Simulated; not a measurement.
Ru(C5H4COMe)2 (C₁₄H₁₄O₂Ru) was relaxed with PBE-D4 (def2-SVP) in these states: neutral singlet, neutral triplet. The geometries follow in no particular order.

In the def2 sets Ru takes a core potential; there is no spin–orbit coupling.

A:

```csv
atom,x (Å),y (Å),z (Å)
Ru1,-0.0051,-0.0114,0.0141
C2,-1.4004,-0.7231,-1.4793
C3,-0.9181,-1.5654,-2.6101
C4,-0.8763,-3.0664,-2.3800
O5,-0.5735,-1.0581,-3.6719
C6,-1.3927,0.7253,-1.4944
C7,-1.8284,1.1827,-0.2067
C8,-2.1078,0.0304,0.6157
C9,-1.8426,-1.1498,-0.1628
H10,-0.4318,-3.5601,-3.2626
H11,-0.2853,-3.3081,-1.4731
H12,-1.9007,-3.4610,-2.2152
H13,-1.1023,1.3362,-2.3566
H14,-1.9203,2.2314,0.1035
H15,-2.4746,0.0502,1.6495
H16,-1.9805,-2.1850,0.1710
C17,1.5567,1.1207,0.9956
C18,1.2917,2.5119,1.4593
C19,0.7234,2.6734,2.8587
O20,1.5248,3.4732,0.7347
C21,1.9885,0.7883,-0.3465
C22,2.0407,-0.6412,-0.4523
C23,1.6430,-1.2068,0.8143
C24,1.3396,-0.1244,1.7120
H25,0.5063,3.7404,3.0453
H26,-0.2010,2.0723,2.9787
H27,1.4491,2.3082,3.6153
H28,2.2290,1.5242,-1.1221
H29,2.3226,-1.2075,-1.3491
H30,1.5960,-2.2758,1.0563
H31,1.0300,-0.2248,2.7590
```

B:

```xyz
31

Ru    0.170    0.290    0.033
C    -0.293    0.251    2.453
C    -1.454    0.845    3.133
C    -2.649   -0.059    3.396
O    -1.453    2.036    3.463
C     0.879    0.995    2.059
C     1.826    0.093    1.451
C     1.181   -1.191    1.332
C    -0.148   -1.060    1.870
H    -3.408    0.503    3.971
H    -3.100   -0.402    2.440
H    -2.356   -0.969    3.960
H     1.048    2.048    2.317
H     2.858    0.338    1.167
H     1.623   -2.112    0.932
H    -0.886   -1.870    1.927
C     0.600    0.278   -2.394
C     1.757   -0.323   -3.076
C     1.601   -1.742   -3.602
O     2.813    0.307   -3.203
C     0.617    1.578   -1.769
C    -0.691    1.858   -1.229
C    -1.485    0.665   -1.389
C    -0.657   -0.326   -2.025
H     2.519   -2.028   -4.146
H     1.440   -2.454   -2.764
H     0.725   -1.833   -4.277
H     1.464    2.273   -1.830
H    -1.023    2.816   -0.809
H    -2.538    0.535   -1.106
H    -0.980   -1.341   -2.288
```

Judge from the bond lengths which geometry belongs to which state (an estimate).

A is the neutral singlet (Ru1–C17 2.164 Å, Ru1–C2 2.164 Å, Ru1–C9 2.169 Å); B is the neutral triplet (Ru1–C17 2.465 Å, Ru1–C2 2.464 Å, Ru1–C9 2.302 Å).

At PBE0-D4/def2-TZVP a singlet lies 2.33 eV below the neutral triplet.

Run times: of two timed runs behind this (PBE-D4/def2-SVP relaxation; inputs of 31 atoms), the shorter took 26 s of wall time and the longer 95 s, on one NVIDIA H100 GPU, with 2 threads of AMD EPYC 7R13. Launch command: `dft run in.yaml --threads 2 --pin off --events-out ev --progress --plain --max-ram 22528MiB --backend cuda --devices 0, --max-vram 18GiB`. The hosts and some GPUs were shared, so the times are rough. The program was a development build.
